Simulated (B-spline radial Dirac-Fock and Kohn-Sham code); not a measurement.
# Scattering functions of Bk

System: the free berkelium atom, configuration [Rn] 5f7 6d2 7s2 (an excited configuration).

Model: configuration-average Dirac-Fock orbitals. Program: a B-spline atomic structure program. f₀ is the Fourier transform of the spherical electron density, S the Waller-Hartree incoherent function, and s = sin θ/λ.

| s (Å⁻¹) | f₀ | S |
| --- | --- | --- |
| 0 | 97.000 | 0.000 |
| 0.05 | 95.286 | 2.189 |
| 0.1 | 91.265 | 5.934 |
| 0.15 | 86.560 | 9.387 |
| 0.2 | 81.830 | 12.660 |
| 0.25 | 77.223 | 15.676 |
| 0.3 | 72.829 | 18.472 |
| 0.35 | 68.731 | 21.124 |
| 0.4 | 64.972 | 23.630 |
| 0.45 | 61.553 | 25.961 |
| 0.5 | 58.446 | 28.124 |
| 0.6 | 53.015 | 32.084 |
| 0.7 | 48.398 | 35.739 |
| 0.8 | 44.413 | 39.141 |
| 0.9 | 40.944 | 42.299 |
| 1 | 37.901 | 45.233 |
| 1.1 | 35.200 | 47.940 |
| 1.2 | 32.771 | 50.406 |
| 1.4 | 28.515 | 54.599 |
| 1.6 | 24.881 | 58.006 |
| 1.8 | 21.813 | 60.937 |
| 2 | 19.314 | 63.591 |
| 2.5 | 15.245 | 69.446 |
| 3 | 13.020 | 74.284 |
| 3.5 | 11.329 | 78.031 |
| 4 | 9.735 | 80.852 |
| 5 | 7.100 | 84.797 |
| 6 | 5.574 | 87.520 |

f₀ starts at the number of electrons, 97, and has fallen to half at s ≈ 0.70 Å⁻¹. The sum of ⟨r²⟩ over the electrons is 100.0 bohr². It fixes the forward electron scattering factor, f_e(0) = (a₀/3)Σ⟨r²⟩ = 17.640 Å.

Values without a named source are computed, but for edge energies of neutral atoms, which are taken from tables.
